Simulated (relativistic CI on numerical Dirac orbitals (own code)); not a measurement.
# Radial parameters of Ac³⁶⁺

Method of calculation: Dirac-Coulomb-Breit CI, separate exchange-only KLI orbitals for each configuration, model QED (radiative potential, 1s self-energy scaled to tabulated hydrogen-like ionisation energies), unscaled Slater integrals (own radial code, finite nucleus).

Slater integrals F^k, G^k are unscaled and averaged over j, outside the closed core [Ar] 3d10 4p6 4d10; ζ comes from projecting the Hamiltonian with its Breit term on Σ l·s of the shell.

- 4s²4f⁷: F^2(4f,4f) = 315330, F^4(4f,4f) = 205780, F^6(4f,4f) = 150570, ζ(4f) = 24668 cm⁻¹; <r>(4f) = 0.3335, <r^2>(4f) = 0.1272 (bohr units).
- 4s²4f⁶5s: F^2(4f,4f) = 317860, F^4(4f,4f) = 207540, F^6(4f,4f) = 151880, ζ(4f) = 25119, G^3(4f,5s) = 42561 cm⁻¹; <r>(4f) = 0.3312, <r^2>(4f) = 0.1255, <r>(5s) = 0.5983, <r^2>(5s) = 0.3993 (bohr units).
- 4s²4f⁵5s²: F^2(4f,4f) = 320550, F^4(4f,4f) = 209410, F^6(4f,4f) = 153290, ζ(4f) = 25575 cm⁻¹; <r>(4f) = 0.3289, <r^2>(4f) = 0.1236 (bohr units).

Averages of the first 5 configurations, taken without configuration mixing, which lowers the lowest level and can move excited configurations by several eV; other configurations of the list can lie among them:

```tsv
Configuration	Parity	States	Average energy above the lowest level (eV)
4s²4f⁷	odd	3432	46.5
4s²4f⁶5s	even	6006	298.6
4s²4f⁵5s²	odd	2002	564.4
4s4f⁸	even	6006	1014.3
4f⁹	odd	2002	1985.3
```

Timing: the calculation behind this needed 0.58 s on one thread (processor not recorded).
